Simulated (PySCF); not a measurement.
Single conformer, relativity neglected, one averaged value for each set of equivalent atoms, no solvent. Shielding tensors at PBE0/pcSseg-1 (GIAO); GFN2-xTB geometry; PySCF 2.14.0 with density-fitted response routines.

Scale: 1H and 13C against TMS (reference shieldings calculated alike). Shifts are as computed. Against solution values, carbons near 30 ppm lie about +3 ppm off and those near 130 ppm about +5 ppm. Of 1211 compounds with measured shifts, 218 miss one by over three times the rms of a fit or turn the order of signals round; such compounds aren't used in these exercises. OH and NH positions are gas-phase values without hydrogen bonding to other molecules.

(1) Order these molecules by the shift of their most shielded carbon-bound hydrogen, lowest δ first.
A. O=CC1=C(O[SiH2]O)[C@@H]1F
B. Cc1cpcc(C#N)n1
C. Cn1ccc(C=O)n1
D. c1nnc(C2CC2)o1

(2) Order these molecules by the shift of their most deshielded carbon, lowest δ first.
A. c1nnc(C2CC2)o1
B. Cc1cpcc(C#N)n1
C. Cn1ccc(C=O)n1

(3) How many 13C and 1H signals does each give (equivalence by symmetry and fast rotation, but not about amide C–N or C=N bonds)? `Cn1ccc(C=O)n1`, `Cc1cpcc(C#N)n1`, `O=CC1=C(O[SiH2]O)[C@@H]1F`, `c1nnc(C2CC2)o1`

Answers

(1) D (1.04 ppm, hydrogen on a three-membered-ring carbon), B (2.94 ppm, hydrogen on a methyl carbon on an aromatic ring), C (4.04 ppm, hydrogen on a methyl carbon bonded to N), A (5.43 ppm, hydrogen on a three-membered-ring carbon).

(2) B (166.6 ppm, substituted aromatic carbon next to a ring nitrogen), A (174.9 ppm, substituted aromatic carbon next to the ring oxygen), C (191.1 ppm, aldehyde carbonyl carbon).

(3) Cn1ccc(C=O)n1: 5 C, 4 H; Cc1cpcc(C#N)n1: 6 C, 3 H; O=CC1=C(O[SiH2]O)[C@@H]1F: 4 C, 5 H; c1nnc(C2CC2)o1: 4 C, 4 H.

Time and hardware: 4 timed runs behind this (PBE0/pcSseg-1 NMR shielding; inputs of 14 atoms) took 14 to 67 s of wall time each, on one thread of Arm Neoverse N1 (where recorded). Some hosts were shared with other jobs.
